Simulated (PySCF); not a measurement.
Computed spin Hamiltonian

C5H5F4 (doublet state).
Structure used (GFN2-xTB), in Å, numbered top down from 1:
```
atom  x, y, z in Å
F1    -0.5735   -1.8744   -0.5609
C2    -0.9616   -0.7231    0.0548
C3    -1.2615    0.4627   -0.8805
C4    -0.3143    1.2666   -0.0725
C5     0.1699    0.1027    0.7165
C6     1.5889   -0.3465    0.3542
F7     2.4885    0.5489    0.7977
F8     1.7856   -0.4621   -0.9602
F9     1.9144   -1.5179    0.9121
H10   -1.7684   -0.9853    0.7437
H11   -0.9277    0.2686   -1.9061
H12   -2.2989    0.8011   -0.9232
H13    0.0090    2.2843   -0.1080
H14    0.1489    0.1740    1.8102
```

The hyperfine couplings belong to this conformer and change with its torsions.

The species is `F[C@@H]1C[CH][C@@H]1C(F)(F)F` [radical].

Computed, not measured: PySCF, UKS B3LYP, pcH-1 on C F H, non-relativistic, mean-field spin-orbit, GIAO. The structure is a single GFN2-xTB conformer in the gas phase; no vibrational or solvent corrections. The geometry wasn't refined by DFT: couplings that depend on bond lengths, twists or pyramidal angles can differ widely from those at the functional's own minimum. Stability of the SCF solution: not tested.

- g1, g2, g3: 2.00225, 2.00300, 2.00322
- g_iso: 2.00282
- Form of g: rhombic: the two nearest values differ by 23 % of g3 − g1
- ⟨S²⟩: 0.7542 (exact 0.7500)
- Basis functions: 275

Isotropic coupling and dipolar principal values T1 to T3, in MHz:

| atom | isotope | a_iso | T1 | T2 | T3 | Mulliken spin population |
| --- | --- | --- | --- | --- | --- | --- |
| F1 | 19F | -8.5 | -2.4 | 0.5 | 1.9 | 0.00 |
| C2 | 13C | 8.7 | -1.5 | -1.3 | 2.7 | 0.01 |
| C3 | 13C | -35.4 | -3.1 | 0.6 | 2.5 | -0.09 |
| C4 | 13C | 99.2 | -81.4 | -80.0 | 161.4 | 1.01 |
| C5 | 13C | -33.7 | -2.3 | -0.7 | 3.0 | -0.08 |
| C6 | 13C | 86.0 | -5.8 | -5.0 | 10.8 | 0.04 |
| F7 | 19F | -0.5 | -5.5 | -1.1 | 6.6 | 0.00 |
| F8 | 19F | 0.8 | -9.0 | -1.5 | 10.5 | 0.00 |
| F9 | 19F | 10.8 | -13.2 | -12.6 | 25.8 | 0.00 |
| H10 | 1H | -3.7 | -2.9 | -2.7 | 5.6 | 0.00 |
| H11 | 1H | 146.4 | -5.1 | -3.2 | 8.3 | 0.06 |
| H12 | 1H | 101.3 | -4.5 | -4.1 | 8.7 | 0.04 |
| H13 | 1H | -63.2 | -38.3 | -0.7 | 39.0 | -0.04 |
| H14 | 1H | 91.5 | -4.5 | -3.8 | 8.3 | 0.04 |

The Mulliken spin populations are largest on C4 (+1.01), C3 (-0.09), C5 (-0.08) and H11 (+0.06). C4 is the only atom above +0.15. The positive populations add up to 1.21 and the negative ones to -0.21, together 2S = 1. The angles at C4 add up to 359.6°, so it is planar; its axial dipolar tensor and the negative coupling of its proton fit spin in a p orbital normal to that plane.

Axes: g2 points within 6° of the C4–C5 bond and g3 points within 5° of the C3–C4 bond.

Under fast tumbling the dipolar parts average out, and these isotropic splittings remain (the largest six): 1 × 1H (H11, I = 1/2, 2 lines) with 5.22 mT, 1 × 1H (H12, I = 1/2, 2 lines) with 3.61 mT, 1 × 1H (H14, I = 1/2, 2 lines) with 3.26 mT, 1 × 1H (H13, I = 1/2, 2 lines) with 2.25 mT, 1 × 19F (F1, I = 1/2, 2 lines) with 0.30 mT and 1 × 1H (H10, I = 1/2, 2 lines) with 0.13 mT.

Class means assume fast exchange of nuclei equivalent by connectivity; if that motion is slow, each nucleus keeps its own coupling. The three 19F nuclei of mean +3.7 MHz run from -0.5 to 10.8 MHz in the frozen geometry.

The 13C coupling of C4 (99.2 MHz) shows only in satellite lines or after enrichment, since that isotope makes up about 1.07 % of natural carbon.

On one thread, Arm Neoverse V2 (aarch64), shared host with 192 logical CPUs at a one-minute load of 30, this took 63 s (grids of density and orbitals included) and 0.97 GiB of memory at its peak.
